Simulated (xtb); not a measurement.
Al2Cl2F4, triplet, at a GFN2-xTB geometry of the parent state (such geometries of metal compounds can be far from the true shape) (a higher spin typed on purpose: for a closed-shell molecule this is an excited state); xtb with GFN0-xTB.

xtb was given this input:
```
$ xtb mol.xyz --gfn 0 --chrg 0 --uhf 2 --json

# file mol.xyz
8

Al     1.45964656    -0.00886966     0.00954025
Al    -1.45964656     0.00886966    -0.00954025
Cl     0.00973733     1.60173173    -0.00065421
F      2.23181311    -0.01297337     1.45524415
F      2.25063673    -0.01426459    -1.42594686
Cl    -0.00973733    -1.60173173     0.00065421
F     -2.25063673     0.01426459     1.42594686
F     -2.23181311     0.01297337    -1.45524415
```

What the program printed (banner, timings and long lists left out):

```
   ID    Z sym.   atoms
    1   13 Al     1, 2
    2   17 Cl     3, 6
    3    9 F      4, 5, 7, 8

           -------------------------------------------------
          |                Calculation Setup                |
           -------------------------------------------------

           -------------------------------------------------
          |                 G F N 0 - x T B                 |
           -------------------------------------------------

          ...................................................
          :                      SETUP                      :
          :.................................................:
          :  # basis functions                  56          :
          :  # atomic orbitals                  52          :
          :  # shells                           20          :
          :  # electrons                        48          :
          :  electronic temp.          300.0000000     K    :
          :  accuracy                    1.0000000          :
          :  -> integral cutoff          0.2500000E+02      :
          :  -> integral neglect         0.1000000E-07      :
          ...................................................

         :::::::::::::::::::::::::::::::::::::::::::::::::::::
         ::                     SUMMARY                     ::
         :::::::::::::::::::::::::::::::::::::::::::::::::::::
         :: total energy             -26.721223119997 Eh    ::
         :: gradient norm              0.083992182740 Eh/a0 ::
         :: HOMO-LUMO gap              0.436449865995 eV    ::
         ::.................................................::
         :: H0 energy                -26.659228468645 Eh    ::
         :: repulsion energy           0.092287710156 Eh    ::
         :: electrostat energy        -0.151258471058 Eh    ::
         :: -> Gsolv                   0.000000000000 Eh    ::
         ::    -> Gsasa                0.000000000000 Eh    ::
         ::    -> Gshift               0.000000000000 Eh    ::
         :: dispersion energy         -0.003023890450 Eh    ::
         :: short-range corr.          0.000000000000 Eh    ::
         :: add. restraining           0.000000000000 Eh    ::
         :: total charge               0.000000000000 e     ::
         :::::::::::::::::::::::::::::::::::::::::::::::::::::

           -------------------------------------------------
          |                Property Printout                |
           -------------------------------------------------

    * Orbital Energies and Occupations

         #    Occupation            Energy/Eh            Energy/eV
      -------------------------------------------------------------
         1        2.0000           -0.9896228             -26.9290
       ...           ...                  ...                  ...
        13        2.0000           -0.4495144             -12.2319
        14        1.9997           -0.4478282             -12.1860
        15        1.9924           -0.4445964             -12.0981
        16        1.9676           -0.4431979             -12.0600
        17        1.9422           -0.4426231             -12.0444
        18        1.9051           -0.4421144             -12.0305
        19        1.8770           -0.4418379             -12.0230
        20        1.8693           -0.4417719             -12.0212
        21        1.8651           -0.4417369             -12.0203
        22        1.8626           -0.4417171             -12.0197
        23        1.8605           -0.4417000             -12.0193
        24        1.8586           -0.4416857             -12.0189
        25        0.9998           -0.1518872              -4.1331 (HOMO)
        26        0.0002           -0.1358480              -3.6966 (LUMO)
        27                         -0.1205092              -3.2792
        28                         -0.1148671              -3.1257
        29                         -0.1087632              -2.9596
        30                         -0.0849845              -2.3125
        31                         -0.0808939              -2.2012
        32                         -0.0699052              -1.9022
        33                         -0.0667896              -1.8174
        34                         -0.0660207              -1.7965
        35                         -0.0650026              -1.7688
        36                         -0.0645930              -1.7577
       ...                                ...                  ...
        52                          2.8004450              76.2040
      -------------------------------------------------------------
                  HL-Gap            0.0160392 Eh            0.4364 eV
             Fermi-level            0.0000000 Eh            0.0000 eV

     #   Z          covCN         q      C6AA      α(0)
     1  13 Al       3.492     0.400   136.392    22.742
     2  13 Al       3.492     0.400   136.392    22.742
     3  17 Cl       1.542    -0.024    98.002    15.133
     4   9 F        0.672    -0.188    11.178     3.853
     5   9 F        0.672    -0.188    11.178     3.853
     6  17 Cl       1.542    -0.024    98.002    15.133
     7   9 F        0.672    -0.188    11.178     3.853
     8   9 F        0.672    -0.188    11.178     3.853

 Mol. C6AA /au·bohr⁶  :       3066.899248
 Mol. C8AA /au·bohr⁸  :     164040.939473
 Mol. α(0) /au        :         91.163279

Wiberg/Mayer (AO) data.
largest (>0.10) Wiberg bond orders for each atom

 ---------------------------------------------------------------------------
     #   Z sym  total        # sym  WBO       # sym  WBO       # sym  WBO
 ---------------------------------------------------------------------------
     1  13 Al   3.121 --     4 F    0.798     5 F    0.798     3 Cl   0.601
                             6 Cl   0.601     2 Al   0.320
     2  13 Al   3.121 --     8 F    0.798     7 F    0.798     6 Cl   0.601
                             3 Cl   0.601     1 Al   0.320
     3  17 Cl   1.278 --     1 Al   0.601     2 Al   0.601
     4   9 F    0.832 --     1 Al   0.798
     5   9 F    0.832 --     1 Al   0.798
     6  17 Cl   1.278 --     2 Al   0.601     1 Al   0.601
     7   9 F    0.832 --     2 Al   0.798
     8   9 F    0.832 --     2 Al   0.798
 ---------------------------------------------------------------------------

Topologies differ in total number of bonds
Writing topology from bond orders to xtbtopo.mol

 dipole moment from electron density (au)
     X       Y       Z
   0.0000  -0.0000   0.0000  total (Debye):    0.000

           -------------------------------------------------
          | TOTAL ENERGY              -26.721223119997 Eh   |
          | GRADIENT NORM               0.083992182740 Eh/α |
          | HOMO-LUMO GAP               0.436449865995 eV   |
           -------------------------------------------------

normal termination of xtb
```
